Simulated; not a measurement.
Coulomb parameter of the 6d shell of neutral meitnerium in the model configuration [Rn] 5f14 6d5.5 7s2 7p1.5, as a second difference U = [E(n + 0.5) + E(n - 0.5) - 2 E(n)] / (0.5)^2 with all orbitals relaxed. "Bare": the charge of the atom changes with n. "Screened": the 7p shell takes up the change at fixed total charge, which measures U(6d,6d) + U(7p,7p) - 2 U(6d,7p). All-electron calculation, scalar-relativistic Kohn-Sham, r2SCAN, spin-unpolarised, spherical densities, finite nucleus; meta-GGA in the generalised Kohn-Sham scheme; Fermi nuclear charge, rms radius 6.02 fm (estimated from 0.836 A^(1/3) + 0.57 fm). Program: a radial shooting solver on a logarithmic mesh with Libxc functionals.

| case | configuration | E - E(n) (eV) |
|---|---|---|
| start | [Rn] 5f14 6d5.5 7s2 7p1.5 | 0.000 |
| bare +0.5 | [Rn] 5f14 6d6 7s2 7p1.5 | -4.298 |
| bare -0.5 | [Rn] 5f14 6d5 7s2 7p1.5 | 6.407 |
| screened +0.5 | [Rn] 5f14 6d6 7s2 7p1 | -3.771 |
| screened -0.5 | [Rn] 5f14 6d5 7s2 7p2 | 4.201 |

U(bare) = 8.433 eV, U(screened by 7p) = 1.720 eV, against the Slater integral F0(6d,6d) = 13.245 eV with frozen orbitals. The step up makes a negative ion, whose loosely bound charge lowers the bare value.

Cost: 5 timed runs behind this took 0.23 to 0.25 s of wall time each (median 0.24 s), on one thread (processor not recorded).
